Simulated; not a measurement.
Consider the cleavage of the Si–Si bond: `F[Si](F)(Cl)[SiH2]Cl` + `CN[SiH2]O` → `CN([SiH2]O)[SiH2]Cl` + `F[SiH](F)Cl`.

Program: an electronic-structure code. Geometries: PBE0-D4/def2-TZVP. ΔE: electronic, gas phase. CCSD(T)/CBS adds triple-zeta CCSD(T) − MP2 to the extrapolated MP2 energy (def2 sets, frozen cores). Functionals use def2-TZVPP. Each species was taken in one conformer, which may not be the lowest.

`F[Si](F)(Cl)[SiH2]Cl`:

Cartesian coordinates in Å:
```
F 0.914 0.495 2.003
Si 0.075 -0.450 1.049
F -1.307 -0.723 1.774
Cl 1.063 -2.213 0.875
Si -0.276 0.551 -1.033
Cl 1.562 0.802 -1.908
H -0.927 1.874 -0.878
H -1.104 -0.336 -1.882
```

`CN[SiH2]O`:

Cartesian coordinates in Å:
```
C -0.885 1.283 -0.213
N 0.426 0.676 -0.162
Si 0.743 -1.000 -0.183
O 0.640 -1.825 1.244
H -1.275 1.561 0.774
H -1.592 0.581 -0.662
H -0.884 2.181 -0.840
H 1.149 1.298 0.165
H 2.154 -1.185 -0.585
H -0.244 -1.576 -1.137
H -0.233 -1.994 1.600
```

`CN([SiH2]O)[SiH2]Cl`:

Z-matrix (Å, degrees):
```
C
N 1 1.463
H 1 1.092 2 110.5
H 1 1.094 2 111.2 3 -118.9
H 1 1.095 2 111.8 3 120.3
Si 2 1.734 1 117.6 3 179.4
Si 2 1.707 1 120.4 3 -11.5
O 6 1.640 2 109.2 1 155.2
H 6 1.481 2 112.8 1 -88.4
H 6 1.489 2 106.7 1 32.2
Cl 7 2.079 2 112.2 1 -94.2
H 7 1.480 2 108.7 1 22.8
H 7 1.476 2 111.5 1 148.0
H 8 0.960 6 117.9 2 -59.3
```

`F[SiH](F)Cl`:

```xyz
5

F     1.210    0.861    0.570
Si   -0.014   -0.013    0.097
F     0.433   -1.524    0.141
Cl   -0.478    0.481   -1.804
H    -1.151    0.195    0.997
```

```json
{"species": "`F[Si](F)(Cl)[SiH2]Cl`", "B2PLYP energy (Eh)": "-1700.05471"}
{"species": "`CN[SiH2]O`", "B2PLYP energy (Eh)": "-461.68541"}
{"species": "`CN([SiH2]O)[SiH2]Cl`", "B2PLYP energy (Eh)": "-1211.83347"}
{"species": "`F[SiH](F)Cl`", "B2PLYP energy (Eh)": "-949.93678"}
```

Q: Work out ΔE.

A: ΔE = (-1211.83347) + (-949.93678) − (-1700.05471) − (-461.68541) = -0.03013 Eh = -18.9 kcal/mol. CCSD(T)/CBS gives -19.9 kcal/mol.

Largest T1 diagnostic among the species: 0.011.

From PBE to PBE0 (25 % exact exchange), in def2-TZVPP and without D4, ΔE moves by −2.1 kcal/mol. The D4 term adds −1.7 kcal/mol with B3LYP and −0.9 kcal/mol with PBE0; it sums over pairs of atoms, weighted by their polarisabilities, and B3LYP, whose exchange is more repulsive, gets the larger term.

B3LYP here is the variant with VWN-RPA as its local correlation; programs differ in this.

Wall-clock times of runs on species here (5 to 14 atoms): PBE0-D4/def2-TZVPP single point (4 runs), 2.9 to 4.1 s each on 2 to 4 threads, plus one NVIDIA H100 GPU for one of the runs; PBE0-D4/def2-TZVP relaxation (4 runs), 26 to 75 s each on 2 to 4 threads, plus one NVIDIA H100 GPU for one of the runs; CCSD(T)/def2-TZVPP single point (4 runs), 9 s to 5.7 min each on 2 to 4 threads, plus one NVIDIA H100 GPU for one of the runs; PBE0-D4/def2-TZVP vibrational analysis (3 runs), 52 s to 2.4 min each on 2 to 4 threads. They ran on AMD EPYC 7R13 or Arm Neoverse V2 (where recorded). Some hosts and some GPUs were shared with other jobs. The program was a development build.
